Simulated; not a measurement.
# A rate constant, worked out

An elementary step of AlN2H5O, singlet (AlN₂H₅O ([NH2][Al]([NH2])[OH]) → AlNH₂O ([NH][Al][OH]) + NH₃ (still joined by a long Al–N bond); Al–N, N–H broken or loosened, N–H formed or tightened). The start structure is the reactant molecule, and the electronic barrier above it is 2.562 eV by CCSD(T) at an estimated basis limit (MP2 extrapolated from triple and quadruple zeta, plus CCSD(T) − MP2 in triple zeta). Computed with an electronic-structure code (basis: def2-TZVPP and def2-QZVPP); correlated methods freeze the cores. Extrapolation: Hartree–Fock as exp(−7.88 √X), correlation as X^−2.97. Harmonic wavenumbers at PBE0-D4/def2-TZVP, in cm⁻¹:

Start: 121, 196, 219, 277, 288, 297, 333, 358, 578, 638, 686, 691, 892, 920, 1563, 1574, 3621, 3626, 3709, 3717, 3987.

Saddle: 1087i, 203, 221, 290, 384, 450, 478, 605, 645, 715, 785, 796, 861, 1055, 1481, 1558, 1944, 3557, 3642, 3695, 3971.

Work out the transition-state-theory rate constant at 600 K from these numbers alone (harmonic vibrations; rotation, path degeneracy and anharmonicity left out), and the Wigner tunnelling factor. Use 1 cm⁻¹ = 1.2398 × 10⁻⁴ eV and k_B = 8.617 × 10⁻⁵ eV/K.

Zero-point energies, half the sums: start 28291/2 cm⁻¹ = 1.7538 eV; saddle, real modes only, 27336/2 cm⁻¹ = 1.6946 eV.
Barrier with zero-point energy: 2.562 + 1.6946 − 1.7538 = 2.5028 eV.
k_BT = 0.05170 eV, so the barrier is 48.41 k_BT.
Vibrational partition functions from the zero-point level, ln q = −Σ ln(1 − exp(−hν/k_BT)): start 7.745, saddle 5.151.
k = (k_BT/h) exp(ln q‡ − ln q) exp(−E0/k_BT), with log₁₀(k_BT/h in s⁻¹) = 13.10: log₁₀ k = 13.10 + (-2.594 − 48.41)/2.3026 = -9.05, so k ≈ 9 × 10^(-10) s⁻¹.
Wigner factor: 1 + (hν‡/k_BT)²/24 = 1 + (2.61)²/24 = 1.28. A change of 1 kcal/mol (0.043 eV) in the barrier would change k by a factor of 2.3 at this temperature.

T1 diagnostic: at most 0.018.

Labels in which every atom is bracketed show which atoms are joined, not bond orders.

For scale, one of the runs: CCSD(T)/def2-TZVPP, 205 basis functions, launched by `dft run in.yaml --threads 4 --pin off --events-out ev --progress --plain --max-ram 9574MiB`. The run took 17 s on 4 CPU threads of an AMD EPYC 9R45 (shared host), with 2.7 GiB of host memory at its peak.
